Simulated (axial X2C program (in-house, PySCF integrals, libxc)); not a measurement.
Which molecule has these constants?

All values come from calculations with an in-house all-electron X2C program for linear molecules (integrals from PySCF), spin-free (one-electron X2C) or two-component (2c: spin–orbit coupling with atomic mean-field Coulomb and Gaunt terms, which also bring small scalar terms), in Dyall basis sets with cores contracted in-house; open shells are unrestricted.

A two-component PBE0 calculation in a Dyall 3-zeta basis gave Re = 1.754 Å, ωe = 656.4 cm⁻¹, dipole magnitude 1.90 D, Ω = 1/2.

Problem. Which molecule is it?
A. GeF
B. GeAt
C. GeCl
D. GeBr
E. GeI

Solution. A. The others have GeAt 2.627 Å and 208.3 cm⁻¹ (Ω = 1/2); GeCl 2.178 Å and 399.5 cm⁻¹ (Ω = 1/2); GeBr 2.322 Å and 293.1 cm⁻¹ (Ω = 1/2); GeI 2.527 Å and 241.2 cm⁻¹ (Ω = 1/2).

Each entry is the lowest single determinant of a limited PBE0 search at one distance. De goes to single-determinant-based atoms at the same level (for ions the charge split of lowest energy) and is withheld (n/a) where an atom does not fit its ground term or J level. Main or longest-lived isotopes. The functionals have no current term, which raises determinants with orbital currents.

Time and hardware: 5 timed runs behind this (inputs of 2 atoms) took 4.4 to 28 s of wall time each (median 8.8 s), on one thread of Arm Neoverse V1 or Intel Xeon at 2.3 GHz. The hosts were shared with other jobs, which can slow a run.
